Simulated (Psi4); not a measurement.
IRb, singlet, geometry from GFN2-xTB (such geometries of metal compounds can be far from the true shape) (core potentials on I, Rb).

The Psi4 input:
```
memory 2 GB

molecule {
0 1
Rb   -0.00000000   -0.00000000   -1.91534858
I     0.00000000    0.00000000    1.33713014
}

set {
  basis def2-tzvp
}

energy('r2scan')
print_variables()
```

**Question.** Give the nuclear repulsion energy at the level R2SCAN/def2-TZVP (Psi4).

**Answer.** 36.6074 Eh

**Question.** Predict the number of basis functions from R2SCAN/def2-TZVP.

**Answer.** 83

**Question.** Predict the dipole moment from R2SCAN/def2-TZVP.

**Answer.** 12.02 D

**Question.** What total energy does R2SCAN/def2-TZVP give?

**Answer.** -322.0190 Eh
